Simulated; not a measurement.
Reactions of GaH$_{6}$OPSi (`OP[SiH2][GaH2]`).

Isolated molecules relaxed with PBE0-D4/def2-TZVP; ΔE leaves out vibrations. CCSD(T)/CBS is the MP2 limit (def2-TZVPP, def2-QZVPP) plus CCSD(T) − MP2 in def2-TZVPP, frozen cores. This one scheme is used for every species. Double bonds are as drawn, so ΔE can hold a change between cis and trans. DFT in def2-TZVPP. For Ga, Se outer-core shells are correlated without core-valence functions, which leaves a few kJ/mol of doubt a bond. Scalar relativity is left out up to krypton. Each species was taken in one conformer, which may not be the lowest. Close contacts that the SMILES don't draw, and that count in the energies: Ga···O 2.19 Å in `OP[SiH2][GaH2]`; Ga···O 2.24 Å in `O[SiH2][CH2][GaH2]`.

| reaction | PBE-D4 (kcal/mol) | PBE0-D4 (kcal/mol) | CCSD(T)/CBS(def2) (kcal/mol) |
| --- | --- | --- | --- |
| `OP[SiH2][GaH2]` + `F[SiH2]N[SiH3]` → `F[SiH2][N]([SiH3])[GaH2]` + `OP[SiH3]` | 0.9 | 0.5 | -2.7 |
| `OP[SiH2][GaH2]` + `OBCl` → `Cl[BH][GaH2]` + `O[SiH2]PO` | 33.3 | 33.0 | 30.2 |
| `OP[SiH2][GaH2]` + `CC[O][AlH2]` → `[AlH2][O][GaH2]` + `CC[SiH2]PO` | -21.7 | -22.7 | -26.0 |
| `OP[SiH2][GaH2]` + `B1CN1` → `[GaH2][N]1BC1` + `OP[SiH3]` | -0.1 | -0.6 | -3.5 |
| `OP[SiH2][GaH2]` + `CCBO` → `O[BH][GaH2]` + `CC[SiH2]PO` | 20.3 | 20.7 | 19.9 |
| `OP[SiH2][GaH2]` + `[CH3][AlH][O][SiH3]` → `[CH3][AlH][O][SiH2][GaH2]` + `OP[SiH3]` | 11.1 | 11.7 | 12.6 |
| `OP[SiH2][GaH2]` + `C/C(O)=C\[SeH]` → `C/C(O)=[CH]/[GaH2]` + `OP[SiH2][SeH]` | -17.1 | -17.8 | -19.2 |
| `OP[SiH2][GaH2]` + `OC[SiH2]O` → `O[SiH2]PO` + `O[SiH2][CH2][GaH2]` | -36.2 | -38.6 | -43.2 |
| `OP[SiH2][GaH2]` + `OF` → `OPO` + `F[SiH2][GaH2]` | -114.8 | -120.7 | -127.5 |
| `OP[SiH2][GaH2]` + CH₃OH → `C[O][GaH2]` + `OP[SiH3]` | -0.9 | -0.2 | -2.8 |

Largest T1 diagnostic: 0.015, for `C[O][GaH2]`.

Wall times of runs on species here (3 to 14 atoms): PBE-D4/def2-TZVPP single point (26 runs), 0.35 to 9.6 s each on 2 to 4 threads, plus one NVIDIA H100 GPU for 2 of the runs; CCSD(T)/def2-QZVPP single point (5 runs), 5 s to 8.6 min each on 2 threads, plus one NVIDIA H100 GPU for one of the runs. They ran on various AMD EPYC, Arm Neoverse and Intel Xeon processors (where recorded). Some hosts and some GPUs were shared with other jobs. The program was a development build.
